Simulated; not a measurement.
Cost and result for the atomization energy of `N[C@@H]1N[Si@@H](O)S1` (12 atoms, 12 bonds).

```xyz
12

N    -0.314   -1.823    1.060
C    -0.529   -0.851    0.057
N     0.698   -0.274   -0.422
Si    0.479    1.401   -0.167
O     0.497    2.394   -1.468
S    -1.408    0.769    0.574
H     0.159   -1.428    1.863
H    -1.173   -2.266    1.357
H    -1.155   -1.291   -0.726
H     1.441   -0.893   -0.698
H     1.424    2.080    0.743
H    -0.118    2.183   -2.174
```

Total charge 0; spin multiplicity 1. All single points use the PBE0-D4/def2-TZVP geometry. It is one conformer, not always the lowest. Program: an electronic-structure code. All runs use 2 threads of an AMD EPYC 7R13 on a shared host and a share of an NVIDIA H100 80 GB. Times are those of one run each, without the atoms' runs, and a repeat can differ threefold. Electronic energies, without spin–orbit coupling; frozen cores. CCSD(T)/CBS adds CCSD(T) − MP2 in def2-TZVPP to the MP2 limit, and its time is that of the two runs behind it. T1 = 0.012. B3LYP takes the VWN-RPA correlation (the form of Gaussian; ORCA's B3LYP/G).

CCSD(T)/CBS is a level of theory with its own doubt, some kJ/mol a heavy atom from the limit and from the frozen cores, so smaller differences don't rank the functionals.

```
                             level  functions  wall time  atomization (kJ/mol)  difference from CCSD(T)/CBS  per bond
r2SCAN-D4/def2-TZVPP (with forces)        292      2.7 s                4468.9                         -7.4      -0.6
                PBE0-D4/def2-TZVPP        292      2.7 s                4479.8                          3.5       0.3
   PBE-D4/def2-TZVPP (with forces)        292        3 s                4595.2                        118.9       9.9
                 B2PLYP/def2-TZVPP        292      3.1 s                4409.5                        -66.8      -5.6
                ωB97X-V/def2-TZVPP        292      3.2 s                4502.5                         26.2       2.2
 B3LYP-D4/def2-TZVPP (with forces)        292      3.3 s                4467.4                         -8.9      -0.7
                    MP2/def2-QZVPP        548      4.9 s                4517.1                         40.8       3.4
  ωB97M-V/def2-TZVPP (with forces)        292      6.5 s                4502.6                         26.3       2.2
                CCSD(T)/def2-TZVPP        292      6.5 s                4314.7                       -161.6     -13.5
                 CCSD(T)/CBS(def2)          –       11 s                4476.3                          0.0       0.0
```

In def2-TZVPP, CCSD(T) changes the Hartree–Fock value by +1330.2 kJ/mol (the triples alone add +88.4 kJ/mol) and MP2 changes it by +1436.3 kJ/mol; breaking electron pairs costs correlation energy, which Hartree–Fock lacks. The D4 term adds +52.1 kJ/mol with B3LYP and +27.1 kJ/mol with PBE0; it sums over pairs of atoms, weighted by their polarisabilities, and B3LYP, whose exchange is more repulsive, gets the larger term. From PBE to PBE0 (25 % exact exchange), in def2-TZVPP and without D4, the atomization energy moves by −110.4 kJ/mol: exact exchange takes away binding that semilocal exchange gives to molecules.
